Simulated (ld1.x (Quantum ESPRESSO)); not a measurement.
# Which change was made? (Lu, TM semilocal)

ld1.x (Quantum ESPRESSO) 7.5 input, shortened:

```
&input
   title='Lu', zed=71., rel=1, dft='PBE', iswitch=3,
   config='[Xe] 4f14 5d1 6s2 6p0'
 /
 &inputp
   pseudotype=1, tm=.true., lloc=1,
   nlcc=.true., new_core_ps=.true., rcore=0.35
 /
4
6S  1  0   2.00   0.00  3.40  3.40  0.0
5D  3  2   1.00   0.00  1.90  1.90  0.0
4F  4  3  14.00   0.00  0.70  0.70  0.0
6P  2  1   0.00   0.00  3.30  3.30  0.0
 &test
   configts(1)='4f14 5d1 6s2 6p0'
 /
```

Cutoffs, loose and tight: the cutoffs (Ry, on a coarse ladder) from which the occupation-weighted sum of valence levels, in a spherical-Bessel basis at the reference potential, stays within 10 and 1 mRy of its value at 400 Ry. They do not see the model core or the augmentation charge, which bear on the density cutoff. Test errors are all-electron minus pseudo excitation energies from the reference, over the configurations 4f14 5d1 6s1 6p0; 4f14 5d1 6s0 6p0; 4f14 5d0 6s0 6p0; 4f13 5d1 6s2 6p0; 4f13 5d0 6s0 6p0; 4f13 5d2 6s2 6p0; 4f14 5d2 6s1 6p0; variants that change the core or the reference have their own tests.

The base gives: outcome: generated; bound ghosts: not determined; largest test error (meV): -2301.

After one change the result is: outcome: generated; bound ghosts: none; largest test error (meV): +65. Which change was it?
A. type ultrasoft, which also changes the form from semilocal to separable; waves now 6s (bound): rcut 2.95, rcutus 3.40 bohr; 6s channel at 0.6 Ry: rcut 2.95, rcutus 3.40 bohr; 6p (bound): rcut 2.85, rcutus 3.30 bohr; 6p channel at 1.25 Ry: rcut 2.85, rcutus 3.30 bohr; 5d (bound): rcut 1.65, rcutus 1.90 bohr; 5d channel at 0.95 Ry: rcut 1.65, rcutus 1.90 bohr; 4f (bound): rcut 0.60, rcutus 0.70 bohr; 4f channel at -0.15 Ry: rcut 0.60, rcutus 0.70 bohr; local potential all-electron potential smoothed inside 1.20 bohr (lloc = -2); augmentation PSQ, radius 0.55 bohr
B. reference 4f14 5d1 6s1.75 6p0.25
C. core [Kr] 4d10 5s2, valence charge 23; reference 4f14 5p6 5d1 6s2 6p0; waves now 6s (bound): rc 2.90 bohr; 5d (bound): rc 2.00 bohr; 4f (bound): rc 1.15 bohr; 5p (bound): rc 1.40 bohr; core correction Bessel-smoothed model core, default radius (core density twice the valence density)
D. wave 6s (bound): rc 3.40 bohr becomes 6s (bound): rc 4.60 bohr

C. The others give: wave 6s (bound): rc 3.40 bohr becomes 6s (bound): rc 4.60 bohr → outcome: generated; bound ghosts: not determined; largest test error (meV): -3425 | reference 4f14 5d1 6s1.75 6p0.25 → outcome: generated; bound ghosts: not determined; largest test error (meV): -575 | type ultrasoft, which also changes the form from semilocal to separable; waves now 6s (bound): rcut 2.95, rcutus 3.40 bohr; 6s channel at 0.6 Ry: rcut 2.95, rcutus 3.40 bohr; 6p (bound): rcut 2.85, rcutus 3.30 bohr; 6p channel at 1.25 Ry: rcut 2.85, rcutus 3.30 bohr; 5d (bound): rcut 1.65, rcutus 1.90 bohr; 5d channel at 0.95 Ry: rcut 1.65, rcutus 1.90 bohr; 4f (bound): rcut 0.60, rcutus 0.70 bohr; 4f channel at -0.15 Ry: rcut 0.60, rcutus 0.70 bohr; local potential all-electron potential smoothed inside 1.20 bohr (lloc = -2); augmentation PSQ, radius 0.55 bohr → outcome: failed: chargeps: negative rho. In the semilocal form every listed channel keeps its own potential, so the choice of the local channel does not act on these tests. It acts once the file is put into the separable form.

Time and hardware: 5 timed runs behind this (1 unconverged or failed) lasted 0.25 to 4.2 s of wall time each (median 3.6 s), on one thread (processor not recorded).
